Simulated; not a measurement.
Input:

Input:
```yaml
crystal:
  periodic: [false, false, false]
  atoms:
    - {symbol: C, position_ang: [-2.37805958, 0.12344049, -0.29596244]}
    - {symbol: C, position_ang: [-1.01015187, 0.24465946, 0.38502061]}
    - {symbol: C, position_ang: [0.09658575, -0.26031063, -0.51771405]}
    - {symbol: S, position_ang: [1.72286772, -0.09110790, 0.20799352]}
    - {symbol: H, position_ang: [-2.58521674, -0.92109662, -0.55362749]}
    - {symbol: H, position_ang: [-3.19693647, 0.47468765, 0.34711559]}
    - {symbol: H, position_ang: [-2.38524333, 0.69140350, -1.23076968]}
    - {symbol: H, position_ang: [-0.83133231, 1.30130677, 0.62339138]}
    - {symbol: H, position_ang: [-1.10217967, -0.25536776, 1.38132669]}
    - {symbol: H, position_ang: [-0.03804079, -1.32593439, -0.74086579]}
    - {symbol: H, position_ang: [2.32282013, 0.84599116, -0.58253182]}
basis:
  gaussian:
    orbitals: def2-TZVPD
hamiltonian:
  xc: {name: r2SCAN}
total_charge: -1
output: {forces: true}
```

Question: Predict the final energy.

Answer: -516.63267 Eh (r2SCAN/def2-TZVPD). The basis has 220 functions.
